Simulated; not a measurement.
Consider the substitution at a C–C bond: `C[CH]([AlH2])CCl` + `O=CO` → `C[CH]([AlH2])OC=O` + `CCl`.

Isolated molecules relaxed with PBE0-D4/def2-TZVP; ΔE leaves out vibrations. CCSD(T)/CBS is the MP2 limit (def2-TZVPP, def2-QZVPP) plus CCSD(T) − MP2 in def2-TZVPP, frozen cores. This one scheme is used for every species. DFT in def2-TZVPP. Each species was taken in one conformer, which may not be the lowest. Close contacts that the SMILES don't draw, and that count in the energies: O···Al 2.06 Å in `C[CH]([AlH2])OC=O`.

```tsv
level	ΔE (eV)
PBE	0.44
r2SCAN	0.38
```

**Question.** What does CCSD(T)/CBS give? (An estimate is asked.)

**Answer.** The program gave: +0.44 eV. The listed levels differ from it by 0.00, -0.06 eV.

Largest T1 diagnostic among the species: 0.016.

From PBE to PBE0 (25 % exact exchange), in def2-TZVPP and without D4, ΔE moves by +0.04 eV. In def2-TZVPP, CCSD(T) changes the Hartree–Fock value by +0.05 eV (the triples alone add −0.01 eV) and MP2 changes it by +0.12 eV.

CCSD(T)/CBS has its own doubt, a few kJ/mol and more with outer-core shells, so smaller differences from it don't rank the levels.

Wall-clock times of runs on species here (5 to 13 atoms): PBE0-D4/def2-TZVPP single point (4 runs), 1.3 to 4.2 s each on 2 to 4 threads; CCSD(T)/def2-QZVPP single point (2 runs), 28 s to 8 min each on 2 threads. They ran on various AMD EPYC, Arm Neoverse and Intel Xeon processors (where recorded). Some hosts were shared with other jobs. The program was a development build.
